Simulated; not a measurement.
All-electron atom: the actinium ion Ac4.5+ in [Hg] 6p(up 2.5, down 2) (fractional occupations, a model configuration).

Calculated with a radial shooting solver on a logarithmic mesh with Libxc functionals: scalar-relativistic Kohn-Sham, PBE, spin-polarised, spherical densities, finite nucleus; Fermi nuclear charge, rms radius 5.6697 fm.

Energy parts (eV):
part                       energy
total                  -698991.60
kinetic                 810531.84
electron-nucleus      -1756001.96
Hartree                 258541.99
exchange-correlation    -12063.48

Orbitals (lengths in bohr, moments of r in powers of bohr; <r^-3> diverges for s and p1/2; r(max) is where P^2 peaks; r(90%) holds 90 % of the orbital's charge):
| orbital | occ. | eigenvalue (eV) | <r^-3> | r(90%) | <r^4> | r(max) |
|---|---|---|---|---|---|---|
| 1s up | 1 | -107032.4 | - | 0.0264 | 2.334e-07 | 0.008618 |
| 1s down | 1 | -107032.4 | - | 0.0264 | 2.334e-07 | 0.008618 |
| 2s up | 1 | -19796.31 | - | 0.0939 | 0.00003248 | 0.05080 |
| 2s down | 1 | -19796.30 | - | 0.0939 | 0.00003248 | 0.05080 |
| 2p up | 3 | -16641.38 | 41300 | 0.0909 | 0.00002864 | 0.04303 |
| 2p down | 3 | -16641.37 | 41300 | 0.0909 | 0.00002864 | 0.04303 |
| 3s up | 1 | -4968.823 | - | 0.228 | 0.001149 | 0.1435 |
| 3s down | 1 | -4968.810 | - | 0.228 | 0.001149 | 0.1435 |
| 3p up | 3 | -4084.725 | 9889 | 0.238 | 0.001339 | 0.1455 |
| 3p down | 3 | -4084.711 | 9889 | 0.238 | 0.001339 | 0.1455 |
| 3d up | 5 | -3275.776 | 1131 | 0.223 | 0.001031 | 0.1188 |
| 3d down | 5 | -3275.763 | 1131 | 0.223 | 0.001031 | 0.1188 |
| 4s up | 1 | -1266.435 | - | 0.483 | 0.02372 | 0.3204 |
| 4s down | 1 | -1266.415 | - | 0.483 | 0.02372 | 0.3204 |
| 4p up | 3 | -977.0823 | 2551 | 0.524 | 0.03251 | 0.3409 |
| 4p down | 3 | -977.0610 | 2551 | 0.524 | 0.03251 | 0.3409 |
| 4d up | 5 | -671.7207 | 263.8 | 0.559 | 0.04154 | 0.3445 |
| 4d down | 5 | -671.6970 | 263.8 | 0.559 | 0.04153 | 0.3445 |
| 4f up | 7 | -343.2129 | 57.70 | 0.590 | 0.05176 | 0.3020 |
| 4f down | 7 | -343.1876 | 57.71 | 0.590 | 0.05175 | 0.3020 |
| 5s up | 1 | -304.5510 | - | 1.01 | 0.4562 | 0.6740 |
| 5s down | 1 | -304.4971 | - | 1.01 | 0.4561 | 0.6740 |
| 5p up | 3 | -217.1411 | 572.2 | 1.15 | 0.7535 | 0.7482 |
| 5p down | 3 | -217.0888 | 572.2 | 1.14 | 0.7526 | 0.7483 |
| 5d up | 5 | -121.8943 | 46.90 | 1.40 | 1.641 | 0.8557 |
| 5d down | 5 | -121.8061 | 46.96 | 1.39 | 1.633 | 0.8556 |
| 6s up | 1 | -80.5521 | - | 2.20 | 10.20 | 1.448 |
| 6s down | 1 | -80.1579 | - | 2.19 | 10.18 | 1.446 |
| 6p up | 2.5 | -58.5213 | 104.2 | 2.61 | 20.35 | 1.700 |
| 6p down | 2 | -58.0772 | 104.3 | 2.62 | 20.46 | 1.699 |

The highest occupied level is 6p down at -58.077 eV. The electron density at the nucleus is 5.31e+06 e/bohr^3 (large components only).

Cost: the calculation behind this took 0.37 s on one thread (processor not recorded).
